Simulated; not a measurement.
Compare A (`CB(Cl)CF`) with its isomer B (`BCC(F)Cl`).

Computed with an electronic-structure code on PBE0-D4/def2-TZVP structures; ΔE is electronic, products minus reactants. CCSD(T)/CBS is the MP2 limit (def2-TZVPP, def2-QZVPP) plus CCSD(T) − MP2 in def2-TZVPP, frozen cores. Functionals use def2-TZVPP. B3LYP here is the variant with VWN-RPA as its local correlation; programs differ in this. One conformer a species, not always the lowest.

A:

Z-matrix (Å, degrees):
```
C
B 1 1.548
H 1 1.089 2 114.6
H 1 1.097 2 108.5 3 121.9
H 1 1.095 2 109.9 3 -124.2
Cl 2 1.761 1 121.8 3 -5.4
C 2 1.568 1 123.3 3 175.1
F 7 1.388 2 112.9 1 -0.3
H 7 1.098 2 110.5 1 121.1
H 7 1.098 2 110.4 1 -121.6
```

B:

```xyz
10

B    -0.9283   -0.4440   -1.1063
C     0.0771    0.4536   -0.3261
C     0.5278   -0.0928    0.9976
F     1.2230   -1.2509    0.8020
Cl    1.5885    1.0471    1.8711
H    -1.5080   -1.3429   -0.5706
H    -1.1689   -0.1935   -2.2498
H    -0.4580    1.4025   -0.1610
H     0.9462    0.7311   -0.9319
H    -0.2993   -0.3102    1.6749
```

Problem. Which isomer does CCSD(T)/CBS put lower? Give the gap. (An estimate is asked.)

Solution. The program gave: A, by 44.7 kcal/mol.

Problem. Give E(B) − E(A) in kcal/mol with CCSD(T)/def2-TZVPP, B2PLYP, MP2/def2-TZVPP, HF/def2-TZVPP, PBE0-D4, B3LYP-D4, PBE-D4. (Estimate.)

Solution. Computed: CCSD(T)/def2-TZVPP 44.7, B2PLYP 45.3, MP2/def2-TZVPP 45.5, HF/def2-TZVPP 43.8, PBE0-D4 45.8, B3LYP-D4 45.3, PBE-D4 45.5. None reverses the order clearly.

Largest T1 diagnostic: 0.011.

In def2-TZVPP, CCSD(T) changes the Hartree–Fock value by +0.9 kcal/mol (the triples alone add −0.1 kcal/mol) and MP2 changes it by +1.7 kcal/mol.

Wall times of runs on species here (10 atoms): PBE-D4/def2-TZVPP single point (2 runs), 1.6 to 2.1 s each; PBE0-D4/def2-TZVPP single point (2 runs), 2.1 to 2.5 s each; B3LYP-D4/def2-TZVPP single point (2 runs), 2.9 to 3.9 s each; PBE0-D4/def2-TZVP relaxation (2 runs), 26 to 60 s each; CCSD(T)/def2-TZVPP single point (2 runs), 86 s to 1.9 min each; PBE0-D4/def2-TZVP vibrational analysis, 1.8 min. They ran on 4 threads of Arm Neoverse V1 or Intel Xeon Platinum 8488C. The hosts were shared, and the program was a development build.
